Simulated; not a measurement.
Species: Bh3+. Configuration: [Rn] 5f14 6d4.

Method: scalar-relativistic Kohn-Sham, RPBE, spin-polarised, spherical densities, finite nucleus; open shells are filled with parallel spins first (spin-orbit coupling, left out, can overturn this in heavy ions); Fermi nuclear charge, rms radius 5.97 fm (estimated from 0.836 A^(1/3) + 0.57 fm); computed with a radial shooting solver on a logarithmic mesh with Libxc functionals.

Energy parts (eV):
| part | energy |
|---|---|
| total | -1128702.16 |
| kinetic | 1439595.78 |
| electron-nucleus | -2956519.84 |
| Hartree | 405245.32 |
| exchange-correlation | -17023.41 |

Orbitals (lengths in bohr, moments of r in powers of bohr; <r^-3> diverges for s and p1/2; r(max) is where P^2 peaks):
| orbital | occ. | eigenvalue (eV) | r(max) | <r^-3> | <r^2> |
|---|---|---|---|---|---|
| 1s up | 1 | -169897.4 | 0.005939 | - | 0.0001649 |
| 1s down | 1 | -169897.4 | 0.005939 | - | 0.0001649 |
| 2s up | 1 | -33846.98 | 0.03747 | - | 0.002412 |
| 2s down | 1 | -33846.87 | 0.03747 | - | 0.002412 |
| 2p up | 3 | -26238.78 | 0.03389 | 93230 | 0.002397 |
| 2p down | 3 | -26238.68 | 0.03389 | 93230 | 0.002397 |
| 3s up | 1 | -8968.996 | 0.1077 | - | 0.01559 |
| 3s down | 1 | -8968.965 | 0.1077 | - | 0.01559 |
| 3p up | 3 | -6923.687 | 0.1147 | 24050 | 0.01808 |
| 3p down | 3 | -6923.655 | 0.1147 | 24050 | 0.01808 |
| 3d up | 5 | -5556.928 | 0.09467 | 2257 | 0.01533 |
| 3d down | 5 | -5556.857 | 0.09468 | 2257 | 0.01533 |
| 4s up | 1 | -2509.285 | 0.2386 | - | 0.06994 |
| 4s down | 1 | -2509.201 | 0.2386 | - | 0.06994 |
| 4p up | 3 | -1845.951 | 0.2632 | 6832 | 0.08628 |
| 4p down | 3 | -1845.877 | 0.2632 | 6832 | 0.08628 |
| 4d up | 5 | -1325.114 | 0.2657 | 600.6 | 0.09305 |
| 4d down | 5 | -1325.023 | 0.2657 | 600.5 | 0.09305 |
| 4f up | 7 | -823.0663 | 0.2251 | 140.4 | 0.08545 |
| 4f down | 7 | -822.9810 | 0.2251 | 140.4 | 0.08545 |
| 5s up | 1 | -636.5144 | 0.4790 | - | 0.2757 |
| 5s down | 1 | -636.3007 | 0.4790 | - | 0.2758 |
| 5p up | 3 | -419.2349 | 0.5431 | 1871 | 0.3641 |
| 5p down | 3 | -419.0620 | 0.5431 | 1870 | 0.3641 |
| 5d up | 5 | -234.3299 | 0.6001 | 142.0 | 0.4776 |
| 5d down | 5 | -234.1750 | 0.6002 | 142.0 | 0.4771 |
| 5f up | 7 | -65.0169 | 0.6859 | 21.45 | 0.8164 |
| 5f down | 7 | -64.5326 | 0.6854 | 21.70 | 0.8000 |
| 6s up | 1 | -126.4734 | 0.9762 | - | 1.240 |
| 6s down | 1 | -125.4386 | 0.9733 | - | 1.222 |
| 6p up | 3 | -72.9805 | 1.191 | 321.0 | 1.966 |
| 6p down | 3 | -70.8177 | 1.181 | 333.4 | 1.927 |
| 6d up | 4 | -31.9380 | 1.603 | 13.67 | 4.063 |
| 6d down | 0 | -28.9773 | 1.584 | 13.79 | 4.157 |

The highest occupied level is 6d up at -31.938 eV. The electron density at the nucleus is 2.569e+07 e/bohr^3 (large components only). The spin density at the nucleus is -145.9 e/bohr^3 (1s -0.3, 2s -7.9, 3s 2.8, 4s 4.7, 5s 1.9, 6s -147.1). Summed over all electrons, <r^2> = 52.32 bohr^2, which gives a Langevin (diamagnetic) susceptibility term of -41.4 x 10^-6 cm^3/mol. For comparison, the ionisation energy in NIST's Atomic Spectra Database is 37.3 eV (semi-empirical). In exact Kohn-Sham theory the highest level is minus the ionisation energy, but local and semilocal functionals leave it too shallow, through self-interaction and a potential that decays too fast; potentials with the right tail come closer. The density falls to 0.001 e/bohr^3 at r = 3.63 bohr. Spin moment in Bohr magnetons: 4.

Run time: the run behind this needed 0.46 s of wall time on one thread (processor not recorded).
